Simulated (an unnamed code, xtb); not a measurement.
## Ligand exchange: Cd(CH3)2 + CCl3F → Cd(CH3)F + C2H3Cl3

Gas-phase species: Cd(CH3)2 (dimethylcadmium), singlet; CCl3F (trichlorofluoromethane) `FC(Cl)(Cl)Cl`, singlet; Cd(CH3)F, singlet; C2H3Cl3 `CC(Cl)(Cl)Cl`, singlet. The partners trade CH3 for F: Cd–CH3 and C–F bonds give way to Cd–F and C–CH3.

Shapes, held fixed at every level: PBE0-D4/def2-TZVP. Programs: unnamed code, xtb 6.7.1, xtb 6.7.1 later snapshot. Electronic energies: no zero-point or thermal term.

```
                level                   kind  ΔE (kJ/mol)  less CCSD(T)/def2-TZVPP
             GFN1-xTB         semi-empirical       -135.2                     -4.8
     SPW92/def2-TZVPP                    LDA       -110.1                    +20.3
    PBE-D4/def2-TZVPP                    GGA       -123.0                     +7.4
  B3LYP-D4/def2-TZVPP          global hybrid       -133.6                     -3.2
  BHLYP-D4/def2-TZVPP          global hybrid       -139.6                     -9.2
r2SCAN0-D4/def2-TZVPP          global hybrid       -130.7                     -0.3
       MP2/def2-TZVPP    perturbation theory       -133.7                     -3.3
     CCSD(T)/def2-SVP  coupled cluster or CI       -131.8                     -1.4
   CCSD(T)/def2-TZVPP  coupled cluster or CI       -130.4                      0.0
```

The highest level, CCSD(T)/def2-TZVPP, gives ΔE = -130.4 kJ/mol; the levels span -139.6 to -110.1. The column of differences is taken from that level and isn't an error. No measured value is set beside it here. For atoms past krypton def2 sets carry core potentials with scalar relativity. Outer-core shells of Cd are correlated, in sets that cover them unevenly.

Cost: 53 timed runs behind this, on 1 to 4 threads of various Arm Neoverse and Intel Xeon processors (where recorded). Of these: CCSD(T)/def2-TZVPP single point in the unnamed code (4 runs, 5 to 9 atoms), 17 to 86 s each on 2 to 4 threads. Each time covers all that its run computed. Some hosts were shared with other jobs. The unnamed code was a development build.
